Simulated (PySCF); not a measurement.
Telling isomers of C9H8F2 apart by NMR

All values are calculated (PySCF 2.14.0 with density-fitted response routines): GFN2-xTB structure, shielding tensors at PBE0/pcSseg-1 (GIAO). Non-relativistic Hamiltonian, a single conformation, rapidly exchanging positions averaged, isolated molecule.

δ = σ(ref) − σ, references computed at the same level: 1H (31.72 ppm) and 13C (186.93 ppm) vs TMS. Splittings of carbon signals by F and P are missing where no couplings were computed. Where no couplings were computed, multiplicities follow the n + 1 count of equivalent neighbours, and m marks all less simple cases (inequivalent or close neighbours, rings, F or P nearby). Shifts are as computed. Against solution values, carbons near 30 ppm lie about +3 ppm off and those near 130 ppm about +5 ppm. Of 1211 compounds with measured shifts, 218 miss one by over three times the rms of a fit or turn the order of signals round; such compounds aren't used in these exercises.

(1) Tabulate the signals of `FC(F)C1=C/C=C\C=C/C=C\1`, `FCc1c(F)ccc2c1CC2`, `C=Cc1ccccc1C(F)F`, `C=C1C=CC=CC(C(F)F)=C1` and their relative energies.

(2) What is the quickest way to tell FC(F)C1=C/C=C\C=C/C=C\1 from C=Cc1ccccc1C(F)F?

(3) What is the quickest way to tell FCc1c(F)ccc2c1CC2 from C=C1C=CC=CC(C(F)F)=C1?

(4) What is the quickest way to tell C=Cc1ccccc1C(F)F from C=C1C=CC=CC(C(F)F)=C1?

Answers

(1) 
```json
{"SMILES": "FC(F)C1=C/C=C\\C=C/C=C\\1", "carbon types": "1×C 8×CH", "δC": "146.6, 144.8, 141.4, 141.3, 141.1, 140.5, 140.0, 138.9, 120.3", "δH": "6.70 (m, 1H), 6.39 (m, 1H), 6.31 (m, 1H), 6.30 (m, 1H), 6.24 (m, 1H), 6.23 (m, 1H), 6.23 (m, 1H), 6.19 (m, 1H)", "E rel. (kcal/mol)": "36.9"}
{"SMILES": "FCc1c(F)ccc2c1CC2", "carbon types": "4×C 2×CH 3×CH2", "δC": "167.1, 149.0, 146.6, 127.6, 127.5, 119.5, 84.8, 30.6, 30.4", "δH": "7.21 (m, 1H), 7.17 (m, 1H), 6.11 (m, 2H), 3.41 (m, 2H), 3.21 (m, 2H)", "E rel. (kcal/mol)": "12.4"}
{"SMILES": "C=Cc1ccccc1C(F)F", "carbon types": "2×C 6×CH 1×CH2", "δC": "143.4, 143.2, 137.6, 136.4, 133.7, 132.5, 130.8, 126.4, 119.8", "δH": "8.07 (m, 1H), 7.80 (m, 1H), 7.77 (m, 1H), 7.71 (m, 1H), 7.58 (m, 1H), 7.14 (m, 1H), 6.03 (m, 1H), 5.80 (m, 1H)", "E rel. (kcal/mol)": "0.0"}
{"SMILES": "C=C1C=CC=CC(C(F)F)=C1", "carbon types": "2×C 6×CH 1×CH2", "δC": "152.6, 149.1, 145.1, 139.9, 138.5, 136.3, 133.3, 120.5, 120.2", "δH": "6.50 (m, 1H), 6.10 (d, 1H), 6.04 (m, 1H), 5.78 (m, 1H), 5.56 (m, 1H), 5.54 (m, 1H), 4.81 (m, 1H), 4.77 (m, 1H)", "E rel. (kcal/mol)": "27.4"}
```

Energies are electronic energies at PBE0/pcSseg-1 on these geometries, without zero-point or thermal terms, each for the one conformer computed, which needn't be the lowest.

(2) Both give the same number of carbon signals, but DEPT or the intensities differ. The first has a fully substituted alkene carbon (C) at 146.6 ppm, the second a terminal =CH2 carbon at 126.4 ppm. Their most deshielded carbons lie at 146.6 and 143.4 ppm. In the proton spectra the most deshielded non-exchanging signals are 6.70 (m, 1H) and 8.07 (m, 1H).

(3) Both give the same number of carbon signals, but DEPT or the intensities differ. The first has an sp3 CH2 on an aromatic ring at 30.6 ppm, the second a terminal =CH2 carbon at 120.5 ppm. Their most deshielded carbons lie at 167.1 and 152.6 ppm. In the proton spectra the most deshielded non-exchanging signals are 7.21 (m, 1H) and 6.50 (m, 1H).

(4) Both give the same number of carbon signals, with the same numbers of each carbon type, so the positions decide. The first has a terminal =CH2 carbon at 126.4 ppm, the second a fully substituted alkene carbon (C) at 152.6 ppm. Their most deshielded carbons lie at 143.4 and 152.6 ppm. In the proton spectra the most deshielded non-exchanging signals are 8.07 (m, 1H) and 6.50 (m, 1H).

Cost: 4 timed runs behind this (PBE0/pcSseg-1 NMR shielding; inputs of 19 atoms) took 45 s to 1.9 min of wall time each, on one thread of AMD EPYC 7R43. The hosts were shared with other jobs, which can slow a run.
